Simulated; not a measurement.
Reactions of C2H7BrGe, SMILES `[GeH3][CH2]CBr`.

Gas-phase electronic energies from the program, PBE0-D4/def2-TZVP geometries. CCSD(T)/CBS adds triple-zeta CCSD(T) − MP2 to the extrapolated MP2 energy (def2 sets, frozen cores). This one scheme is used for every species. DFT in def2-TZVPP. B3LYP here is the variant with VWN-RPA as its local correlation; programs differ in this. For Br, Ge outer-core shells are correlated without core-valence functions, which leaves a few kJ/mol of doubt a bond. Scalar relativity is left out up to krypton. Each species was taken in one conformer, which may not be the lowest.

```json
{"reaction": "`[GeH3][CH2]CBr` + `CBF` → `C[B](F)[GeH3]` + `CCBr`", "CCSD(T)/CBS(def2) (kcal/mol)": "-0.5"}
{"reaction": "`[GeH3][CH2]CBr` + `BNC` → `B[N](C)[GeH3]` + `CCBr`", "CCSD(T)/CBS(def2) (kcal/mol)": "-3.5"}
{"reaction": "`[GeH3][CH2]CBr` + HCl → `Cl[CH2][GeH3]` + `CBr`", "CCSD(T)/CBS(def2) (kcal/mol)": "9.3"}
{"reaction": "`[GeH3][CH2]CBr` + `[OH][GeH3]` → `[GeH3][O][GeH3]` + `CCBr`", "CCSD(T)/CBS(def2) (kcal/mol)": "-11.0"}
{"reaction": "`[GeH3][CH2]CBr` + `NB(O)F` → `OB(F)[NH][GeH3]` + `CCBr`", "CCSD(T)/CBS(def2) (kcal/mol)": "?"}
```

(1) Fill in the missing values. (Estimate.)

Largest T1 diagnostic: 0.013, for `C[B](F)[GeH3]`.

## Answers

(1) The calculation gave: `[GeH3][CH2]CBr` + `NB(O)F` → `OB(F)[NH][GeH3]` + `CCBr`: -7.1 kcal/mol.

Wall-clock times of runs on species here (2 to 12 atoms): PBE0-D4/def2-TZVPP single point (13 runs), 0.2 to 7 s each on 2 to 4 threads; PBE0-D4/def2-TZVP vibrational analysis (11 runs), 1.5 s to 1.8 min each on 2 to 4 threads, plus one NVIDIA H100 GPU for one of the runs. They ran on various AMD EPYC, Arm Neoverse and Intel Xeon processors (where recorded). Some hosts and some GPUs were shared with other jobs. The program was a development build.
